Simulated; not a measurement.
Species: Am X. Configuration: [Hg] 5f3 6p3. Calculated with a radial shooting solver on a logarithmic mesh with Libxc functionals: non-relativistic Kohn-Sham, LB94 model potential, spin-polarised, spherical densities, point nucleus; open shells are filled with parallel spins first (spin-orbit coupling, left out, can overturn this in heavy ions); relativity is left out, which matters for an element this heavy.

Normalised radial functions P(r) = r R(r), r in bohr:

r,6p down
0.002236,0.0050
0.002982,0.0086
0.003977,0.0146
0.005348,0.0247
0.007132,0.0402
0.009513,0.0636
0.01269,0.0964
0.01692,0.1377
0.02257,0.1805
0.0301,0.2072
0.04015,0.1884
0.05355,0.0932
0.07142,-0.0783
0.09526,-0.2496
0.1271,-0.2684
0.1695,-0.0307
0.226,0.3127
0.3015,0.3695
0.4021,-0.0533
0.5406,-0.5450
0.721,-0.4123
0.9616,0.3268
1.283,0.9424
1.711,0.8956
2.282,0.4450
3.043,0.1105
4.059,0.0116

6p down (empty): eigenvalue -139.03 eV, 4 radial nodes at r = 0.0633, 0.174, 0.391, 0.858 bohr, <r> = 1.51 bohr, 90 % of the charge inside 2.11 bohr.

Timing: the calculation behind this took 0.27 s on one thread (processor not recorded).
